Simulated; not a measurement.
Cs, configuration [Xe] 6s1. Calculated with a radial shooting solver on a logarithmic mesh with Libxc functionals: scalar-relativistic Kohn-Sham, r2SCAN, spin-polarised, spherical densities, finite nucleus; open shells are filled with parallel spins first (spin-orbit coupling, left out, can overturn this in heavy ions); meta-GGA in the generalised Kohn-Sham scheme; Fermi nuclear charge, rms radius 4.8041 fm.

Unscreened Slater integrals over Kohn-Sham orbitals (eV). They are taken over the spin-up orbitals.

\begin{tabular}{lr}
integral & value \\ \hline
F0(6s,6s) & 4.3189 \\
F0(6s,5p) & 5.4236 \\
G1(6s,5p) & 0.34086 \\
F0(6s,5s) & 5.4921 \\
G0(6s,5s) & 0.16913 \\
F0(6s,4d) & 5.6751 \\
G2(6s,4d) & 0.10416 \\
F0(5p,5p) & 11.757 \\
F2(5p,5p) & 6.2940 \\
F0(5p,5s) & 12.707 \\
G1(5p,5s) & 8.4118 \\
F0(5p,4d) & 14.816 \\
F2(5p,4d) & 4.0359 \\
G1(5p,4d) & 1.1776 \\
G3(5p,4d) & 1.1154 \\
F0(5s,5s) & 13.985 \\
F0(5s,4d) & 17.160 \\
G2(5s,4d) & 1.9438 \\
F0(4d,4d) & 29.323 \\
F2(4d,4d) & 14.914 \\
F4(4d,4d) & 9.9403 \\
\end{tabular}

Run time: the calculation behind this took 0.34 s on one thread (processor not recorded).
